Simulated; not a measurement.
CH3ClO2Si, SMILES `O[Si]1(Cl)CO1`. Charge 0, multiplicity 1.

Cartesian coordinates in Å:
```
O 0.884 -0.231 -1.694
Si -0.039 -0.502 -0.390
Cl -0.517 -2.460 -0.444
C -0.114 0.462 1.114
O -1.179 0.582 0.037
H 1.057 0.687 -1.915
H 0.427 1.396 1.250
H -0.519 0.066 2.042
```

What are the harmonic wavenumbers in cm⁻¹ at PBE0-D4/def2-TZVP (finite differences of forces, unscaled)? (Best estimate.)

The calculation gave: 184, 217, 252, 287, 336, 515, 689, 752, 780, 828, 948, 1082, 1090, 1153, 1463, 3105, 3185, 3903.

Is this a minimum?

Yes, all 18 modes are real.

Give the ideal-gas thermochemistry at 298.15 K and 1 bar (rigid rotor, harmonic oscillator; point group C1, symmetry number 1).

Zero-point energy 124.2 kJ/mol; H(298) − E = 142.3 kJ/mol; entropy 324.5 J/(mol·K), of which translation 167.5, rotation 112.5, vibration 44.5; G(298) − E = 45.6 kJ/mol.

Rotational constants (cm⁻¹)?

0.1662, 0.0895, 0.06647.

Wall-clock times of runs on this molecule (8 atoms): PBE0-D4/def2-TZVP relaxation, 36 s; PBE0-D4/def2-TZVP vibrational analysis, 2.3 min. They ran on 2 threads of Arm Neoverse V2. The hosts were shared, and the program was a development build.
